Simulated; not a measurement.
The gradient vanishes at this geometry of C3H8Al2.

```xyz
13

C      2.3937     0.6608     0.4518
Al    -2.4720    -1.2575    -0.1169
C     -0.9166     0.9507    -0.8959
C     -0.8309    -0.1972    -0.1756
Al     0.8942    -0.5935     0.6718
H      2.6751     0.7643    -0.6091
H      3.2888     0.3383     1.0027
H      2.1301     1.6719     0.8025
H     -3.7410    -0.6890    -0.9149
H     -2.5700    -2.6357     0.6873
H     -1.8349     1.2709    -1.4145
H     -0.0756     1.6522    -1.0188
H      1.0593    -1.9363     1.5295
```
Charge 0, spin multiplicity 1.

Problem. Is this stationary point a minimum or a saddle point for PBE-D3(BJ)/def2-TZVP, restricted? Give the evidence from the Hessian.

Solution. First-order saddle, 42i cm⁻¹. Modes (cm⁻¹): 42i, 31, 96, 110, 165, 190, 241, 366, 413, 503, 512, 590, 622, 622, 659, 716, 764, 779, 1008, 1113, 1174, 1398, 1401, 1403, 1549, 1840, 1849, 1866, 2954, 2959, 3010, 3026, 3051. The lowest imaginary mode moves mainly H6, H8, H7. Stepping along it and relaxing lowers the energy by 0.12 kcal/mol: the bonds are kept (that point against this one: another conformation, C–Al–C–H torsions 1/121/123° against 57/61/178°), and the point group is then C1, close to Cs (minimum). The finite-difference Hessian keeps the D3 coordination weights fixed. Another start of this set ends 15.7 kcal/mol lower than the final point (another isomer, with a C–C–C chain and an Al–Al contact; C1). The multiplicity was held at 1; other spin states were not compared, and one may lie lower.
